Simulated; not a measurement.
Basis sets compared for Bi3S3⁺. Charge 1, multiplicity 1. Geometry PBE-D4/def2-SVP. The program on 4 threads of Arm Neoverse N1 on a shared host; times are rough, and most runs start from earlier orbitals.

```xyz
6

Bi    0.5364    1.9095    0.5789
Bi    1.9228    0.0179   -1.4266
Bi   -0.5051   -1.7282   -1.0635
S     0.0029   -0.0237    2.2469
S    -0.5583    0.9932   -1.6252
S    -1.3987   -1.1688    1.2894
```

In the def2 sets Bi takes a core potential; there is no spin–orbit coupling. The restricted singlet is unstable towards broken spin symmetry in Hartree–Fock (as tested in another run); at PBE-D4/def2-SVP, PBE-D4/def2-TZVP, PBE0-D4/def2-SVP, PBE0-D4/def2-TZVP this wasn't settled. Another isomer (singlet) lies 0.73 eV lower at PBE0-D4/def2-TZVP; other spin states weren't run for this one.

```tsv
level	functions	energy (Eh)	HOMO (eV)	LUMO (eV)	wall time
PBE-D4/def2-SVP	132	-1837.6416	-9.34	-7.58	3.1 s
PBE0-D4/def2-SVP	132	-1837.6323	-10.27	-7.05	5.5 s
```

Question: Estimate the rows for PBE-D4/def2-TZVP (with forces), PBE0-D4/def2-TZVP.

Answer: 
```csv
level,functions,energy (Eh),HOMO (eV),LUMO (eV),wall time
PBE-D4/def2-TZVP (with forces),261,-1838.0915,-9.30,-7.54,9 s
PBE0-D4/def2-TZVP,261,-1838.0768,-10.20,-6.98,17 s
```
